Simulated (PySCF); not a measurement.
SMILES F[SiH2]CC, singlet (CAM-B3LYP/def2-SVP optimised geometry):

```
11

Si     0.038    -1.451     0.000
F      1.666    -1.451     0.000
C     -0.563     0.315     0.000
C     -0.092     1.143    -1.199
H     -0.401    -2.174    -1.223
H     -0.413    -2.177     1.216
H     -1.666     0.286     0.046
H     -0.238     0.783     0.945
H      1.007     1.187    -1.244
H     -0.442     0.712    -2.150
H     -0.464     2.177    -1.149
```

Level of theory: CAM-B3LYP/def2-TZVP run with PySCF.

### Question
What are the frontier orbital energies and the dipole moment?

### Answer
HOMO-2 -11.48 eV, HOMO-1 -10.81 eV, HOMO -10.04 eV, LUMO 1.35 eV, LUMO+1 1.80 eV; dipole moment 1.84 D.

On the same geometry PBE/def2-TZVP (PySCF) gives HOMO-2 -8.56 eV, HOMO-1 -7.90 eV, HOMO -7.28 eV, LUMO -0.48 eV, LUMO+1 0.20 eV; dipole moment 1.76 D.

Meta-Löwdin charges at CAM-B3LYP/def2-TZVP: Si1 0.98, F2 -0.52, C3 -0.46, C4 -0.32, H5 -0.13, H6 -0.12, H7 0.12, H8 0.12, H9 0.11, H10 0.11, H11 0.11.
